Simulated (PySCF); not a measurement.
## Gas-phase XPS of nitrobenzene, computed

Species: nitrobenzene, C₆H₅NO₂.
Atom-mapped SMILES: `[O:1]=[N+:2]([O-:3])[c:4]1[cH:5][cH:6][cH:7][cH:8][cH:9]1`

Structure used (PBE0-D3(BJ)/def2-SVP), in Å, numbered top down from 1:
```xyz
14
C6H5NO2 angstrom
O      2.8370   -1.0217   -0.5961
N      2.3104    0.0108   -0.2463
O      2.8921    1.0471   -0.0166
C      0.8478    0.0048   -0.0888
C      0.2116    1.1670    0.3351
C     -1.1726    1.1507    0.4793
C     -1.8928   -0.0115    0.1993
C     -1.2331   -1.1657   -0.2255
C      0.1507   -1.1648   -0.3727
H      0.8092    2.0546    0.5430
H     -1.6929    2.0513    0.8124
H     -2.9793   -0.0177    0.3125
H     -1.7998   -2.0731   -0.4442
H      0.7033   -2.0450   -0.7011
```

Computed with delta-SCF UKS SCAN, pcX-2 on the ionised atom, pcseg-1 elsewhere, spin-free X2C (PySCF). Binding energies are ΔSCF values: E(core-ionised, relaxed orbitals) − E(ground state) at a fixed geometry, referred to the vacuum level.

Task: What binding energy does each computed site have?

Result: 
| atom(s) | bonded to | level | binding energy (eV) | above the level's lowest (eV) | count |
| --- | --- | --- | --- | --- | --- |
| C7 | 2 C (aromatic in the SMILES) and H | C 1s | 291.06 | 0.00 | 1 |
| C6/C8 | 2 C (aromatic in the SMILES) and H | C 1s | 291.06 | 0.00 | 2 |
| C5/C9 | 2 C (aromatic in the SMILES) and H | C 1s | 291.11 | +0.05 | 2 |
| C4 | N and 2 C (aromatic in the SMILES) | C 1s | 291.94 | +0.88 | 1 |
| N2 | 2 O and C | N 1s | 411.58 | 0.00 | 1 |
| O1/O3 | N | O 1s | 538.38 | 0.00 | 2 |

The listed C 1s values span 0.88 eV, from C7 (bonded to 2 C (aromatic in the SMILES) and H) to C4 (bonded to N and 2 C (aromatic in the SMILES)). The widest gap between neighbouring values is 0.83 eV, between 291.11 and 291.94 eV. The values 291.06, 291.06 and 291.11 eV lie too close for their order to be trusted.

Task: Which effective nuclear charge Zeff reproduces each element's mean 1s value in the hydrogen-like formula E = 13.606 eV × Zeff²?

Result: C (Z = 6): mean 291.2 eV, Zeff = 4.63, Z − Zeff = 1.37; N (Z = 7): mean 411.6 eV, Zeff = 5.50, Z − Zeff = 1.50; O (Z = 8): mean 538.4 eV, Zeff = 6.29, Z − Zeff = 1.71. Means run over the listed sites, weighted by atom count.

Task: What is the longest wavelength that can ionise N 1s of N2 (atom 2) vertically?

Result: λ = hc/E = 12398.42 eV Å / 411.58 eV = 30.124 Å.

Atoms equivalent by their bonding share one computed value, that of the first of them. Isolated species at its PBE0-D3(BJ)/def2-SVP geometry, gas phase.

Time and hardware: the PySCF run behind this (14 atoms in its input) needed 80 s (wall time) on one thread of Arm Neoverse V1, with a peak memory of 0.71 GiB. The host was shared with other jobs, which can slow a run.
